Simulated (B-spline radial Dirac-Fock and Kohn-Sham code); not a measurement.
# Ionisation of each subshell: Po¹³⁺

System: polonium as Po¹³⁺, [Xe] 4f14 5d3; nuclear rms radius 5.5628 fm (A = 209).

Input file task.json (cfg lists n, l and occupation; rrms is the nuclear radius in fm):

```json
{"items": [{
  "Z": 84,
  "q": 13,
  "cfg": [[1, 0, 2], [2, 0, 2], [2, 1, 6], [3, 0, 2], [3, 1, 6], [3, 2, 10], [4, 0, 2], [4, 1, 6], [4, 2, 10], [4, 3, 14], [5, 0, 2], [5, 1, 6], [5, 2, 3]],
  "A": 209,
  "rrms": 5.5628,
  "do": ["binding"]
}]}
```

Run with: `python xray_run.py task.json out`

Method: Dirac-Fock (average of configuration) total-energy differences with a finite nucleus, the Breit interaction including its frequency dependence, and self-energy and vacuum-polarisation corrections. Computed with an atomic code on a B-spline grid. Electron correlation is not included. Energies are counted from the vacuum level.

All terms are in eV, carry their sign (relaxation lowers the binding energy) and add up to the binding energy; ⟨r⟩ is the mean radius of the orbital in the initial state.

| subshell | −ε (Koopmans) | relaxation | Breit | QED | binding energy | ⟨r⟩ (bohr) |
| --- | --- | --- | --- | --- | --- | --- |
| K | 93982.1 | -89.80 | -350.82 | -185.83 | 93355.7 | 0.016 |
| L1 | 17316.5 | -51.18 | -41.55 | -29.05 | 17194.7 | 0.065 |
| L2 | 16624.9 | -56.33 | -68.65 | -1.14 | 16498.8 | 0.053 |
| L3 | 14164.8 | -51.83 | -39.08 | -3.39 | 14070.5 | 0.062 |
| M1 | 4458.9 | -26.17 | -7.92 | -6.82 | 4418.1 | 0.168 |
| M2 | 4148.0 | -27.48 | -13.45 | -0.45 | 4106.6 | 0.159 |
| M3 | 3588.2 | -25.04 | -7.11 | -0.88 | 3555.2 | 0.175 |
| M4 | 3086.1 | -28.29 | -5.93 | 0.50 | 3052.4 | 0.152 |
| M5 | 2968.9 | -27.45 | -3.86 | 0.20 | 2937.8 | 0.157 |
| N1 | 1259.4 | -8.51 | -1.75 | -1.74 | 1247.4 | 0.369 |
| N2 | 1122.4 | -8.54 | -3.02 | -0.08 | 1110.8 | 0.370 |
| N3 | 981.5 | -7.27 | -1.39 | -0.19 | 972.6 | 0.403 |
| N4 | 758.5 | -7.39 | -0.93 | 0.14 | 750.3 | 0.406 |
| N5 | 731.9 | -7.00 | -0.46 | 0.07 | 724.5 | 0.417 |
| N6 | 441.3 | -7.26 | 0.04 | 0.11 | 434.2 | 0.419 |
| N7 | 435.1 | -7.05 | 0.24 | 0.09 | 428.3 | 0.425 |
| O1 | 420.0 | -1.17 | -0.40 | -0.41 | 418.1 | 0.789 |
| O2 | 365.6 | -1.11 | -0.64 | -0.01 | 363.9 | 0.824 |
| O3 | 333.9 | -0.88 | -0.28 | -0.03 | 332.7 | 0.888 |
| O4,5 | 255.0 | -0.61 | -0.09 | 0.03 | 254.3 | 1.008 |

For the deepest level, K (1s), the Breit terms make up -0.376 % of the binding energy, QED -0.199 % and orbital relaxation -0.096 %.

Going to the tabulated ground configuration of the next ion removes an electron from O4,5 (5d), computed at 254.3 eV. NIST lists 257 ± 3 eV as the ionisation energy of this species (theoretical), +2.65 eV from the computed value, within the stated uncertainty.
